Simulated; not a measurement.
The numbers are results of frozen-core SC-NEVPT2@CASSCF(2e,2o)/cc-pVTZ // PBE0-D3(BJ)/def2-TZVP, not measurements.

Input:
```yaml
crystal:
  periodic: [false, false, false]
  atoms:
    - { symbol: O, position_ang: [-0.930334, -0.817917, -0.302454] }
    - { symbol: C, position_ang: [-0.608883, 0.312364, 0.036628] }
    - { symbol: Ge, position_ang: [0.98557, -0.454101, 0.923642] }
    - { symbol: H, position_ang: [-1.244087, 1.179064, -0.226665] }
    - { symbol: H, position_ang: [1.797733, -0.219411, -0.431153] }
basis:
  gaussian: { orbitals: cc-pVTZ }
correlation:
  method: sc_nevpt2
  active_space: { window: { electrons: 2, orbitals: 2 } }
```

Output:

```
Functional definition: HF
798 factors; integrals over basis functions are off by at most 1.0e-3 eV
mean field evaluation 1: about -59570.5549 eV, gradient 3.1e1 eV
mean field evaluation 2: about -59570.6551 eV, gradient 3.1e1 eV
mean field evaluation 4: about -59572.9803 eV, gradient 3.4e0 eV
mean field evaluation 8: about -59573.0552 eV, gradient 4.5e-1 eV
mean field evaluation 16: about -59573.0585 eV, gradient 1.6e-6 eV
mean field -59573.05846548 eV, -2189.2695185371 hartree, gradient 1.6e-6 eV, S^2 0.000000; 0 other end points of the search recorded, 0 dependent functions left out
reference -59573.05846548 eV, -2189.2695185371 hartree; 24, 24 occupied and 107, 107 virtual orbitals, 798 factors
state -59573.88279020 eV, -2189.2998119118 hartree
state -59573.88279020 eV, -2189.2998119118 hartree; corrected -59588.32194319 eV, -2189.8304409971 hartree
state -59573.48214340 eV, -2189.2850884135 hartree
state -59573.48214340 eV, -2189.2850884135 hartree; corrected -59588.29246435 eV, -2189.8293576697 hartree
state -59573.88279020 eV, -2189.2998119118 hartree; corrected -59588.32194319 eV, -2189.8304409971 hartree
Total energy: -59588.32194319 eV, -2189.8304409971 hartree
```
